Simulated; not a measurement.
Level of theory: PBE-D3(BJ)/def2-SVP. Isolated molecules, 0 K electronic values unless said otherwise. One relaxed conformer stands for a flexible species; it need not be the lowest.  In the def2 sets, heavy atoms carry core potentials.

Reference species: football cage [(HSn)11(methylSn)O14(OH)6]2+, six-coordinate site (charge +2, multiplicity 1).

```yaml
HOMO–LUMO gap: 3.68 eV
LUMO: -8.25 eV
HOMO: -11.92 eV
vertical electron affinity (Delta-SCF): 6.78 eV
```

Changed species: football cage [(HSn)11(benzylSn)O14(OH)6]2+, six-coordinate site (Y = benzyl; the reference has Y = methyl).

### Question
Give the shifts of the HOMO–LUMO gap, LUMO, HOMO and vertical electron affinity (Delta-SCF).

### Answer
the HOMO–LUMO gap falls by 1.45 eV, to 2.23 eV; the LUMO goes up by 0.12 eV, to -8.13 eV; the HOMO rises by 1.56 eV, to -10.36 eV; the vertical electron affinity (Delta-SCF) falls by 0.08 eV, to 6.70 eV.
